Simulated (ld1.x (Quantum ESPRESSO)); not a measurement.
PBEsol TM dataset for Nd (Z = 60), scalar-relativistic all-electron reference.

- Element: Nd (Z = 60)
- Generator: ld1.x (Quantum ESPRESSO) 7.5
- Type: norm-conserving Troullier–Martins (Kleinman–Bylander form)
- Functional: PBEsol
- Relativity: scalar-relativistic
- Frozen core: [Kr] 4d10 5s2
- Valence charge: 12
- Reference configuration: 4f4 5p6 5d0 6s2 6p0
- Partial waves: 5p (bound): rc 1.95 bohr; 5d (bound, empty): rc 3.45 bohr; 4f (bound): rc 1.25 bohr; 6s (bound): rc 3.55 bohr
- Local potential: the s channel
- Core correction: a·sin(br)/r model core inside 0.75 bohr

(1) Estimate the cutoffs (Ry, on a coarse ladder) from which the occupation-weighted sum of valence levels, in a spherical-Bessel basis at the reference potential, stays within 10 and 1 mRy of its value at 400 Ry.

(2) What does a ghost test show?

(3) Which valence shell sets the plane-wave cutoff?

(4) Tests: 4f4 5p6 5d0 6s1 6p0; 4f4 5p6 5d0 6s0 6p0; 4f3 5p6 5d0 6s0 6p0; 4f4 5p6 5d0 6s0 6p2; 4f4 5p5 5d0 6s2 6p0; 4f4 5p6 5d0 6s1 6p1; 4f4 5p6 5d1 6s0 6p0. Which has the largest error in its energy relative to the reference configuration, and how large is it?

Results:

(1) 200 Ry and 260 Ry.

(2) No extra level below or beside the all-electron valence levels (p, d, f, s tested).

(3) 4f: its level needs 230 Ry to come within 1 mRy, against 45 Ry for 5p.

(4) 4f3 5p6 5d0 6s0 6p0, with -827 meV (all-electron minus pseudo) on +39.00 eV.

Run time: the calculation behind this took 1.8 s of wall time on one thread (processor not recorded).
